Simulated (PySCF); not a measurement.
**Finite-field polarisability of Po²⁺ (polonium, charge +2)**

[Xe] 4f14 5d10 6s2 6p2, high-spin 3P determinant. All numbers are calculated (PySCF 2.14, a scalar-relativistic core potential, in aug-cc-pVTZ-PP with ECP60MDF (6s5p4d2f, 55 functions)). Frozen: 5s2 5p6 5d10. Energy changes in a uniform field (μhartree):

| axis | F (au) | HF | MP2 | CCSD | CCSD(T) |
| --- | --- | --- | --- | --- | --- |
| x | 0.0036 | -102.190 | -102.044 | -102.126 | -102.144 |
| x | 0.0072 | -408.807 | -408.224 | -408.551 | -408.621 |
| y | 0.0034 | -99.667 | -99.793 | -99.975 | -100.006 |
| y | 0.0068 | -398.773 | -399.279 | -400.006 | -400.132 |

By symmetry the remaining axis equals y.

Question: Derive α along x at CCSD(T) from the two fields.

Answer: With ΔE = −αF²/2 − γF⁴/24, α = −(16 ΔE(F) − ΔE(2F))/(6F²) = 15.76 bohr³.

Question: And the mean polarisability at each level?

Answer: The components xx, yy, zz at CCSD(T) are 15.76, 17.30, 17.30, the third axis being equal by symmetry to one of the two computed. Means: HF 16.75, MP2 16.76, CCSD 16.78, CCSD(T) 16.79 bohr³.

Spin-orbit coupling is strong in this species (close to jj coupling), so the high-spin LS determinant is a model state, not a physical level.
